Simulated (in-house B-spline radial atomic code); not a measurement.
A run on Os⁻ that did not converge. Method: scalar-relativistic (X2C) wB97X, spin-polarised, spherical fractional occupations, Fermi nucleus of rms radius 5.4126 fm; computed with a B-spline radial code for spherical atoms.

Command:
```bash
python run_scf.py task.json out
```
Settings (nuclear radius in fm, mass in u):
```
Z                76
configuration    [Xe] 4f14 5d7 6s2
hamiltonian      x2c
method           wb97x
spin_polarised   True
nucleus          fermi
rms_radius       5.4126
atomic_mass      191.96148
speed_of_light   137.035999084
```

First and last ten iterations of the last attempt (damped for 15 steps, keeping 80 % of the old Fock matrix, then DIIS):
```
 iter        energy (Eh)    residual
    1      -17254.225601    5.86e-01
    2      -17238.559730    3.24e-01
    3      -17256.114183    9.75e-02
    4      -17256.299259    5.11e-02
    5      -17256.353036    3.18e-02
    6      -17256.373758    2.15e-02
    7      -17256.385433    1.63e-02
    8      -17256.024315    4.97e-02
    9      -17256.338031    2.53e-02
   10      -17256.372527    1.63e-02
  111      -17256.431829    5.51e-04
  112      -17256.431941    8.74e-04
  113      -17256.432096    4.75e-04
  114      -17256.431898    1.40e-03
  115      -17256.431941    1.20e-03
  116      -17256.431985    1.40e-03
  117      -17256.432065    9.15e-04
  118      -17256.431955    9.36e-04
  119      -17256.432055    1.07e-03
  120      -17256.432223    8.98e-04
 not converged after 120 iterations
```

The smallest residual met was 3.8e-04; the threshold is about 8e-07. No energy from this run should be used.Radii and densities under X2C are those of the two-component orbitals, without the picture-change correction, which makes inner s shells of heavy atoms about 5 % too small.

The calculation behind this lasted 28 s of wall time on one thread (processor not recorded).
